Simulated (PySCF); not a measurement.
Isomers of C6H8OSSi. Method used: PBE0-D3(BJ)/def2-SVP geometry optimisation, gas phase (PySCF 2.14.0). Energies are electronic, without zero-point or thermal terms, for one conformer each. No frequencies were run at this level. Point groups hold within 0.08 Å.

Question: Rank from lowest to highest electronic energy at this level (kJ/mol).
A. `[SiH3:1][O:2]/[CH:3]=[CH:4]\[c:5]1[cH:6][cH:7][cH:8][s:9]1` with Si1–O2–C3–C4 -179°, C3–C4–C5–C6 180°
B. `[SiH3:1][O:2][c:3]1[cH:4][cH:5][c:6]([SH:7])[cH:8][cH:9]1` with Si1–O2–C3–C4 -178°, C5–C6–S7–H 0°
C. `[CH2:1]=[C:2]([O:3][SiH3:4])[c:5]1[cH:6][cH:7][cH:8][s:9]1` with C1–C2–O3–Si4 0°, C1–C2–C5–C6 2°

Answer: B (0.0), A (76.6), C (78.5).

As drawn, the lowest has an S–H bond, which the highest lacks; the highest has a C=C bond outside aromatic rings, which the lowest lacks. Neighbours about 10 kJ/mol apart or less ([SiH3]O/C=C\c1cccs1 and C=C(O[SiH3])c1cccs1) can change places with a better method, another conformer or zero-point energy.

| SMILES | E (Eh) | E rel (kJ/mol) | dipole (D) | point group | A, B, C (MHz) |
| --- | --- | --- | --- | --- | --- |
| [SiH3]Oc1ccc(S)cc1 | -995.34187 | 0.0 | 0.80 | – | 4420, 503.9, 454.8 |
| [SiH3]O/C=C\c1cccs1 | -995.31271 | 76.6 | 1.51 | Cs | 3147, 639.1, 534.6 |
| C=C(O[SiH3])c1cccs1 | -995.31199 | 78.5 | 0.48 | near Cs | 2920, 702.7, 570.3 |

How do the relative energies change in single points at PBE0/pcSseg-1 (no added dispersion term) on the same geometries?

| SMILES | PBE0-D3(BJ)/def2-SVP (kJ/mol) | PBE0/pcSseg-1 (kJ/mol) | shift |
| --- | --- | --- | --- |
| [SiH3]Oc1ccc(S)cc1 | 0.0 | 0.0 | 0.0 |
| [SiH3]O/C=C\c1cccs1 | 76.6 | 70.3 | -6.3 |
| C=C(O[SiH3])c1cccs1 | 78.5 | 74.3 | -4.2 |

Each column counts from its own lowest isomer. The order is unchanged; the largest shift is 6.3 kJ/mol.

Wall time of the runs with 17 atoms in the input: PBE0/pcSseg-1 NMR shielding (3 runs), 62 s to 2.1 min each; PBE0-D3(BJ)/def2-SVP geometry optimisation (3 runs), 3.1 to 6.5 min each. They ran on one thread of various Arm Neoverse and Intel Xeon processors. The times give a sense of scale, and aren't a controlled comparison. The hosts were shared with other jobs, which can slow a run.
